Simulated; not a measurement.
Reactions of C2H9BOSi, SMILES `B[SiH2]COC`.

Isolated molecules relaxed with PBE0-D4/def2-TZVP; ΔE leaves out vibrations. CBS: MP2 limit from def2 TZ/QZ plus the TZ coupled-cluster correction, frozen cores. This one scheme is used for every species, atoms too. DFT in def2-TZVPP. B3LYP here is the variant with VWN-RPA as its local correlation; programs differ in this. No spin–orbit coupling; open shells (•) take unrestricted orbitals. Spin–orbit coupling would lower the free atoms: a little for B, C, O, Si. Bonds to Br are less sure, by a few kJ/mol each and by 10 to 20 or more in all where they break to atoms, as the def2 sets lack core-valence functions. Scalar relativity is left out up to krypton. Each species was taken in one conformer, which may not be the lowest.

```tsv
reaction	CCSD(T)/CBS(def2) (kcal/mol)
`B[SiH2]COC` → `B[SiH2]OC` + `[CH2]` (triplet)	69.9
`B[SiH2]COC` + NH₃ → `B[SiH2]CN` + CH₃OH	0.7
`B[SiH2]COC` + H₂O → `COC[SiH2]O` + BH₃	?
`B[SiH2]COC` + NH₃ → `B[SiH2]N` + dimethyl ether	-13.5
`B[SiH2]COC` + H–F → `COC[SiH2]F` + BH₃	?
`B[SiH2]COC` + HBr → `B[SiH2]Br` + dimethyl ether	?
`B[SiH2]COC` + PH₃ → `COC[SiH2]P` + BH₃	-9.5
`B[SiH2]COC` → `BCOC` + `[SiH2]`	46.4
`B[SiH2]COC` + `N[SiH3]` → `B[SiH2]N[SiH3]` + dimethyl ether	-16.9
`B[SiH2]COC` → B• + 2 C• + 9 H• + O• + Si•	1167.2
```

**Question.** Fill in the missing values. (Estimate.)

**Answer.** The program gave: `B[SiH2]COC` + H₂O → `COC[SiH2]O` + BH₃: -24.5 kcal/mol; `B[SiH2]COC` + H–F → `COC[SiH2]F` + BH₃: -33.8 kcal/mol; `B[SiH2]COC` + HBr → `B[SiH2]Br` + dimethyl ether: -26.7 kcal/mol.

Largest T1 diagnostic: 0.014, for `[SiH2]`.

Wall-clock times of runs on species here (2 to 14 atoms): PBE0-D4/def2-TZVPP single point (21 runs), 0.15 to 4.1 s each; PBE0-D4/def2-TZVP relaxation (21 runs), 0.76 s to 1.7 min each; CCSD(T)/def2-TZVPP single point (21 runs), 0.25 s to 11 min each; PBE0-D4/def2-TZVP vibrational analysis (18 runs), 0.8 s to 3.7 min each. They ran on 2 to 4 threads of various AMD EPYC, Arm Neoverse and Intel Xeon processors (where recorded). Some hosts were shared with other jobs. The program was a development build.
